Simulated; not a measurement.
A set of 12 reactions (ligand exchange), with CCSD(T)/CBS values in kJ/mol:

| reaction | ΔE |
| --- | --- |
| `[SiH3][SiH2][S][GaH2]` + `NC[SiH3]` → `[SiH3]C[NH][GaH2]` + `[SiH3][SiH2]S` | 49.3 |
| `BN([SiH2][SiH3])[SiH2]Cl` + `F[Si](S)(Cl)Cl` → `F[Si](Cl)(Cl)S[SiH2]Cl` + `BN[SiH2][SiH3]` | -8.2 |
| `CN([SiH3])[SiH2]F` + `[OH][Ge][OH]` → `[OH][Ge][O][SiH3]` + `CN[SiH2]F` | -56.0 |
| `C[Si](C)(C)[Sn]([Cl])([Cl])[Cl]` + H–F → `[F][Sn]([Cl])([Cl])[Cl]` + `C[SiH](C)C` | 31.5 |
| `[BH2][GeH2][SiH2]C` + `[OH][GeH2][F]` → `B[O][GeH2][F]` + `C[SiH2][GeH3]` | -141.0 |
| `F[CH]1[O][Al]1[SiH3]` + `OBF` → `FBO[SiH3]` + `F[CH]1[O][AlH]1` | -66.2 |
| `[CH3][SbH][S][AlH2]` + `N=C=O` → `O=C=[N][AlH2]` + `[CH3][SbH][SH]` | -18.1 |
| `CC=C=C[SiH3]` + `[OH][In]([OH])[Cl]` → `[OH][In]([Cl])[O][SiH3]` + `C=C=CC` | -88.4 |
| `[SiH3]OB(Cl)O[SiH3]` + `CC(=N)F` → `C/C(F)=N/[SiH3]` + `OB(Cl)O[SiH3]` | 40.1 |
| `C=C=C(F)[SiH2]F` + `[SiH3]S` → `F[SiH2]S[SiH3]` + `C=C=CF` | -63.9 |
| `N[SiH]([GaH2])BF` + HI → `[GaH2][I]` + `N[SiH2]BF` | -124.5 |
| `C[Si](C)(C)[Sn]([Cl])([Cl])[Cl]` + HBr → `[Cl][Sn]([Cl])([Cl])[Br]` + `C[SiH](C)C` | -25.1 |

Program: an electronic-structure code. Geometries: PBE0-D4/def2-TZVP. ΔE: electronic, gas phase. CCSD(T)/CBS is the MP2 limit (def2-TZVPP, def2-QZVPP) plus CCSD(T) − MP2 in def2-TZVPP, frozen cores. This one scheme is used for every species. Functionals use def2-TZVPP. B3LYP here is the variant with VWN-RPA as its local correlation; programs differ in this. def2 core potentials past Kr. For Br, Ga, Ge, I, In, Sb, Sn outer-core shells are correlated without core-valence functions, which leaves a few kJ/mol of doubt a bond. Scalar relativity is left out up to krypton. Each species was taken in one conformer, which may not be the lowest.

Give the mean, mean absolute and largest difference (level minus CCSD(T)/CBS, kJ/mol) for: PBE0-D4, B3LYP-D4, ωB97X-V, B2PLYP, PBE0, HF/def2-TZVPP, MP2/def2-TZVPP, SCS-MP2/def2-TZVPP, CCSD(T)/def2-TZVPP, MP2/def2-QZVPP, SCS-MP2/def2-QZVPP, HF/CBS(def2), MP2/CBS(def2), CCSD/CBS(def2). (An estimate is asked.)

The calculation gave: 
| level | mean | mean absolute | largest |
| --- | --- | --- | --- |
| PBE0-D4 | 4.8 | 7.7 | 19.5 |
| B3LYP-D4 | 0.0 | 3.8 | -7.8 |
| ωB97X-V | -2.0 | 3.0 | -13.3 |
| B2PLYP | -4.4 | 5.2 | -13.8 |
| PBE0 | 1.8 | 5.7 | 19.9 |
| HF/def2-TZVPP | -15.4 | 18.4 | -37.7 |
| MP2/def2-TZVPP | -0.9 | 3.6 | 7.7 |
| SCS-MP2/def2-TZVPP | -4.0 | 5.0 | -11.0 |
| CCSD(T)/def2-TZVPP | -0.1 | 2.8 | -4.8 |
| MP2/def2-QZVPP | -1.2 | 3.2 | -9.1 |
| SCS-MP2/def2-QZVPP | -4.4 | 4.8 | -13.2 |
| HF/CBS(def2) | -16.7 | 20.0 | -43.7 |
| MP2/CBS(def2) | -0.8 | 4.0 | 11.3 |
| CCSD/CBS(def2) | -1.8 | 2.3 | -5.1 |

The largest T1 diagnostic in the set is 0.018, for `N=C=O` (customary mark 0.02).

CCSD(T)/CBS is a level of theory with its own doubt, and the functionals carry their triple-zeta basis error, so these figures describe this set and don't rank the functionals.

Wall-clock times of runs on species here (2 to 17 atoms): PBE0-D4/def2-TZVPP single point (46 runs), 0.15 to 9 s each on 2 to 4 threads, plus one NVIDIA H100 GPU for 3 of the runs; B3LYP-D4/def2-TZVPP single point (46 runs), 0.25 to 18 s each on 2 to 4 threads, plus one NVIDIA H100 GPU for 3 of the runs; CCSD(T)/def2-QZVPP single point (9 runs), 0.75 to 80 s each on 2 threads, plus one NVIDIA H100 GPU for 4 of the runs; MP2/def2-QZVPP single point (37 runs), 5.5 to 41 s each on 2 to 4 threads, plus one NVIDIA H100 GPU for 3 of the runs; CCSD(T)/def2-TZVPP single point (46 runs), 0.25 s to 7.8 min each on 2 to 4 threads, plus one NVIDIA H100 GPU for 10 of the runs; PBE0-D4/def2-TZVP vibrational analysis (41 runs), 1.2 s to 8.5 min each on 2 to 4 threads. They ran on various AMD EPYC, Arm Neoverse and Intel Xeon processors (where recorded). Some hosts and some GPUs were shared, so the times are rough. The program was a development build.
